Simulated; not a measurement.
The numbers below are computed, except where a source is named.
Co2+, 25 electrons, occupied as [Ar] 3d7 (the NIST ground configuration). Code: a radial shooting solver on a logarithmic mesh with Libxc functionals. Model: non-relativistic Kohn-Sham, BLYP, spin-polarised, spherical densities, point nucleus; open shells are filled with parallel spins first.

Unscreened Slater integrals over Kohn-Sham orbitals (hartree). They are taken over the spin-up orbitals. Empty in this configuration: 4s.

integral      value
F0(3d,3d)   0.92674
F2(3d,3d)   0.42367
F4(3d,3d)   0.26258
F0(3d,3p)    1.0052
F2(3d,3p)   0.47101
G1(3d,3p)   0.58317
G3(3d,3p)   0.35244
F0(3d,3s)    1.0241
G2(3d,3s)   0.44050
F0(3d,4s)   0.46480
G2(3d,4s)  0.058223
F0(3p,3p)    1.1050
F2(3p,3p)   0.55181
F0(3p,3s)    1.1272
G1(3p,3s)   0.74601
F0(3p,4s)   0.47537
G1(3p,4s)  0.030925
F0(3s,3s)    1.1514
F0(3s,4s)   0.47718
G0(3s,4s)  0.022306
F0(4s,4s)   0.37135

Derived for the open shells (J is the average intra-shell exchange parameter used in DFT+U). 3d: Racah B = F2/49 - 5 F4/441 = 0.005669 hartree, C = 35 F4/441 = 0.02084 hartree, C/B = 3.68, F4/F2 = 0.620, J = (F2 + F4)/14 = 0.04902 hartree.

The run behind this took 0.21 s (wall time) on one thread (processor not recorded).
